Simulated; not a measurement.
The numbers below are computed, except where a source is named.
Species: Hf2+. Configuration: [Kr] 4d10 4f14 5s2 5p5.5 5d2 5f0.5 (fractional occupations, a model configuration).

Code: a radial shooting solver on a logarithmic mesh with Libxc functionals. Model: non-relativistic Kohn-Sham, PBE, spin-polarised, spherical densities, point nucleus; open shells are filled with parallel spins first (spin-orbit coupling, left out, can overturn this in heavy ions); relativity is left out, which matters for an element this heavy.

Energy parts (eV):
part                      energy
total                 -389761.16
kinetic                389657.77
electron-nucleus      -926864.36
Hartree                155406.80
exchange-correlation    -7961.37

Orbitals (lengths in bohr, moments of r in powers of bohr; r(max) is where P^2 peaks):
\begin{tabular}{lrrrr}
orbital & occ. & eigenvalue (eV) & r(max) & <1/r> \\ \hline
1s up & 1 & -60221.05 & 0.01396 & 71.45 \\
1s down & 1 & -60221.02 & 0.01396 & 71.45 \\
2s up & 1 & -9848.885 & 0.07613 & 16.73 \\
2s down & 1 & -9848.776 & 0.07613 & 16.73 \\
2p up & 3 & -9428.619 & 0.05914 & 16.76 \\
2p down & 3 & -9428.520 & 0.05914 & 16.76 \\
3s up & 1 & -2239.082 & 0.2096 & 6.412 \\
3s down & 1 & -2239.051 & 0.2096 & 6.412 \\
3p up & 3 & -2045.749 & 0.1977 & 6.361 \\
3p down & 3 & -2045.708 & 0.1977 & 6.361 \\
3d up & 5 & -1685.467 & 0.1563 & 6.280 \\
3d down & 5 & -1685.394 & 0.1563 & 6.280 \\
4s up & 1 & -452.5925 & 0.4734 & 2.752 \\
4s down & 1 & -452.4987 & 0.4734 & 2.752 \\
4p up & 3 & -372.8999 & 0.4750 & 2.658 \\
4p down & 3 & -372.7981 & 0.4750 & 2.658 \\
4d up & 5 & -228.3419 & 0.4734 & 2.454 \\
4d down & 5 & -228.2119 & 0.4735 & 2.454 \\
4f up & 7 & -42.7893 & 0.4475 & 1.968 \\
4f down & 7 & -42.4644 & 0.4472 & 1.977 \\
5s up & 1 & -75.0898 & 1.108 & 1.058 \\
5s down & 1 & -73.5458 & 1.103 & 1.066 \\
5p up & 3 & -53.0478 & 1.202 & 0.9425 \\
5p down & 2.5 & -51.3021 & 1.195 & 0.9494 \\
5d up & 2 & -21.3640 & 1.570 & 0.6558 \\
5d down & 0 & -19.3996 & 1.561 & 0.6554 \\
5f up & 0.5 & -5.7576 & 5.309 & 0.2007 \\
\end{tabular}

The highest occupied level is 5f up at -5.758 eV. The configuration is held as typed, so some empty levels lie below it. Summed over all electrons, <r^2> = 57.78 bohr^2, which gives a Langevin (diamagnetic) susceptibility term of -45.8 x 10^-6 cm^3/mol. The spin density at the nucleus is -2.018 e/bohr^3 (1s -0.097, 2s -0.068, 3s 0.012, 4s 0.115, 5s -1.980). Virial ratio -V/T = 2.00027.

Time and hardware: the run behind this took 0.37 s on one thread (processor not recorded).
